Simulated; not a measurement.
Reactions of CH$_{7}$BN$_{2}$O (`NB(N)CO`).

Gas-phase electronic energies from the program, PBE0-D4/def2-TZVP geometries. CCSD(T)/CBS adds triple-zeta CCSD(T) − MP2 to the extrapolated MP2 energy (def2 sets, frozen cores). This one scheme is used for every species. DFT in def2-TZVPP. B3LYP here is the variant with VWN-RPA as its local correlation; programs differ in this. For Ge, Se outer-core shells are correlated without core-valence functions, which leaves a few kJ/mol of doubt a bond. Scalar relativity is left out up to krypton. One conformer a species, not always the lowest. Close contacts that the SMILES don't draw, and that count in the energies: O···B 1.68 Å in `BCO`.

```json
{"reaction": "`NB(N)CO` + `N[SiH]([SiH3])[SeH]` → `NB([SeH])CO` + `N[SiH](N)[SiH3]`", "CCSD(T)/CBS(def2) (kcal/mol)": "8.5"}
{"reaction": "`NB(N)CO` + `N#CC(O)(F)[SiH3]` → `NB(O)CO` + `N#CC(N)(F)[SiH3]`", "CCSD(T)/CBS(def2) (kcal/mol)": "?"}
{"reaction": "`NB(N)CO` + CH₃SH → `CSCO` + `NBN`", "CCSD(T)/CBS(def2) (kcal/mol)": "4.0"}
{"reaction": "`NB(N)CO` + `CC(C)O[SiH2]Cl` → `CC(C)OB(N)N` + `OC[SiH2]Cl`", "CCSD(T)/CBS(def2) (kcal/mol)": "3.5"}
{"reaction": "`NB(N)CO` + BH₃ → `NBN` + `BCO`", "CCSD(T)/CBS(def2) (kcal/mol)": "-3.0"}
{"reaction": "`NB(N)CO` + H₂O → `NB(N)O` + CH₃OH", "CCSD(T)/CBS(def2) (kcal/mol)": "-23.5"}
{"reaction": "`NB(N)CO` + `O[SiH2][GeH3]` → `NB(O)CO` + `N[SiH2][GeH3]`", "CCSD(T)/CBS(def2) (kcal/mol)": "4.2"}
{"reaction": "`NB(N)CO` + `BO` → `BOCO` + `NBN`", "CCSD(T)/CBS(def2) (kcal/mol)": "?"}
{"reaction": "`NB(N)CO` + `C=C[Si](N)(O)Cl` → `NB(Cl)CO` + `C=C[Si](N)(N)O`", "CCSD(T)/CBS(def2) (kcal/mol)": "?"}
{"reaction": "`NB(N)CO` + `CB(C)O[SiH3]` → `NB(N)O[SiH3]` + `CB(C)CO`", "CCSD(T)/CBS(def2) (kcal/mol)": "5.7"}
```

(1) Fill in the missing values. (Best estimate.)

Largest T1 diagnostic: 0.014, for `BO`.

Answers

(1) The calculation gave: `NB(N)CO` + `N#CC(O)(F)[SiH3]` → `NB(O)CO` + `N#CC(N)(F)[SiH3]`: -10.5 kcal/mol; `NB(N)CO` + `BO` → `BOCO` + `NBN`: +10.0 kcal/mol; `NB(N)CO` + `C=C[Si](N)(O)Cl` → `NB(Cl)CO` + `C=C[Si](N)(N)O`: +8.1 kcal/mol.

Wall times of runs on species here (3 to 18 atoms): PBE0-D4/def2-TZVPP single point (28 runs), 0.2 to 10 s each on 2 to 4 threads, plus one NVIDIA H100 GPU for 4 of the runs; PBE0-D4/def2-TZVP vibrational analysis (20 runs), 0.8 s to 5.7 min each on 2 to 4 threads. They ran on various AMD EPYC, Arm Neoverse and Intel Xeon processors (where recorded). Some hosts and some GPUs were shared, so the times are rough. The program was a development build.
